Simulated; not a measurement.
Reactions of CH5BFNSi, SMILES `C=NB(F)[SiH3]`.

Program: an electronic-structure code. Geometries: PBE0-D4/def2-TZVP. ΔE: electronic, gas phase. CCSD(T)/CBS adds triple-zeta CCSD(T) − MP2 to the extrapolated MP2 energy (def2 sets, frozen cores). This one scheme is used for every species. For Ge outer-core shells are correlated without core-valence functions, which leaves a few kJ/mol of doubt a bond. Scalar relativity is left out up to krypton. Each species was taken in one conformer, which may not be the lowest. Close contacts that the SMILES don't draw, and that count in the energies: Si···N 2.41 Å in `FC1NB[SiH2]1`.

(1) Order these by ΔE at CCSD(T)/CBS, lowest first. (Best estimate.)
A. `C=NB(F)[SiH3]` + `F[BH][AlH2]` → `F[B]([AlH2])[SiH3]` + `C=NBF`
B. `C=NB(F)[SiH3]` + `CC(C)CCl` → `C=NB(C)F` + `CC([SiH3])CCl`
C. `C=NB(F)[SiH3]` + CH₄ → `C=NB(C)F` + SiH₄
D. `C=NB(F)[SiH3]` → `FC1NB[SiH2]1`
E. `C=NB(F)[SiH3]` → `C=NBF` + `[SiH2]`
F. `C=NB(F)[SiH3]` + `[SH][GeH3]` → `[SiH3][S][GeH3]` + `C=NBF`

Largest T1 diagnostic: 0.015, for `C=NB(F)[SiH3]`.

## Answers

(1) F (-0.83 eV), B (-0.48 eV), C (-0.18 eV), A (+0.08 eV), D (+1.40 eV), E (+2.27 eV).

Wall-clock times of runs on species here (3 to 14 atoms): PBE0-D4/def2-TZVP relaxation (13 runs), 0.85 to 95 s each; PBE0-D4/def2-TZVP vibrational analysis (10 runs), 0.9 s to 5 min each. They ran on 2 to 4 threads of various AMD EPYC, Arm Neoverse and Intel Xeon processors (where recorded). Some hosts were shared, so the times are rough. The program was a development build.
